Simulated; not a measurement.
`[NH2][Ge][Br]` + `CCF` → `C[CH2][Ge][NH2]` + `FBr`  (formal exchange of groups at a Ge–Br bond)

Gas-phase electronic energies from the program, PBE0-D4/def2-TZVP geometries. CCSD(T)/CBS is the MP2 limit (def2-TZVPP, def2-QZVPP) plus CCSD(T) − MP2 in def2-TZVPP, frozen cores. DFT in def2-TZVPP. For Br, Ge outer-core shells are correlated without core-valence functions, which leaves a few kJ/mol of doubt a bond. Scalar relativity is left out up to krypton. Each species was taken in one conformer, which may not be the lowest.

(1) Is it downhill or uphill in electronic energy at CCSD(T)/CBS, and by how much? (Estimate.)

(2) What do these levels give: r2SCANh-D4, B2PLYP, PBE, HF/def2-SVP, HF/def2-TZVPP, MP2/def2-QZVPP? (Estimate.)

Largest T1 diagnostic among the species: 0.013.

## Answers

(1) The program gave: Uphill: ΔE = +326.8 kJ/mol.

(2) The program gave: r2SCANh-D4 341.6, B2PLYP 333.8, PBE 321.3, HF/def2-SVP 385.8, HF/def2-TZVPP 373.4, MP2/def2-QZVPP 333.1 kJ/mol.

From r2SCAN to r2SCAN0 (25 % exact exchange), in def2-TZVPP and without D4, ΔE moves by +10.6 kJ/mol. Leaving LDA and LC-ωPBE aside and taking each functional with its dispersion term where it has one, the values, not all of them listed here, spread over 38.4 kJ/mol, from revPBE-D4 to BHLYP-D4. LDA lies +7.1 kJ/mol from PBE without D4.

Wall times of runs on species here (2 to 11 atoms): LC-wPBE/def2-TZVPP single point (2 runs), 0.5 to 1.5 s each; PBE0-D4/def2-TZVP vibrational analysis (4 runs), 7 to 84 s each. They ran on 2 to 4 threads of AMD EPYC 7R13 or Intel Xeon 6975P-C (where recorded). Some hosts were shared with other jobs. The program was a development build.
